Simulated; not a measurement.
Ideal-gas functions of H$_{3}$O$_{3}$Si (`[O][SiH](O)O`) radical at 600 K and 1 bar, from a frequency run at PBE0-D4/def2-TZVP.

Molar mass 79.11 g/mol, point group C1 (symmetry number 1), electronic degeneracy 2, moments of inertia 67.14, 74.77, 125.219 u Å². Harmonic wavenumbers (cm⁻¹, unscaled): 123, 261, 294, 316, 341, 708, 734, 801, 827, 873, 952, 1005, 2225, 3920, 3923.

Use S(trans) = R[1.5 ln M + 2.5 ln T − 1.1517]; rotational temperatures θ = 24.2544 K / I; S(rot) = R[ln(√π/σ · √(T³/θAθBθC)) + 1.5]; for each mode x = 1.438777 ν̃/T, S = R[x/(eˣ − 1) − ln(1 − e⁻ˣ)] and H = RT x/(eˣ − 1); 1 cm⁻¹ = 0.0119627 kJ/mol; R = 8.31446 J/(mol·K).

Question: By hand: the entropy, in J/(mol·K).

Answer: Translation 177.9. Rotation: θ = 0.3613, 0.3244, 0.1937 K, giving 112.7. Vibration, mode by mode: 18.50, 12.35, 11.39, 10.82, 10.22, 4.85, 4.61, 4.06, 3.86, 3.54, 3.05, 2.76, 0.25, 0.01, 0.01, in all 90.3. Electronic 5.8. Sum 386.7 J/(mol·K).

Question: By hand: H − E and G − E in kJ/mol, counted from the electronic energy.

Answer: Zero-point energy ½ × 17303 × 0.0119627 = 103.5; thermal vibration 28.9; translation, rotation and pV give 4 RT = 20.0. H − E = 152.4 kJ/mol, and G − E = 152.4 − 600 × 386.7/1000 = -79.6 kJ/mol.

Vibration gives 23 % of the entropy, 18.5 J/(mol·K) of it from the mode under 150 cm⁻¹: soft modes count most, and the harmonic formula is weakest for them. The sum counts one conformer and one mirror image; others add a mixing term.

Wall times of runs on this molecule (7 atoms): PBE0-D4/def2-TZVP vibrational analysis, 1.9 min; PBE0-D4/def2-TZVP relaxation, 4.1 min. They ran on 2 threads (processor not recorded). The program was a development build.
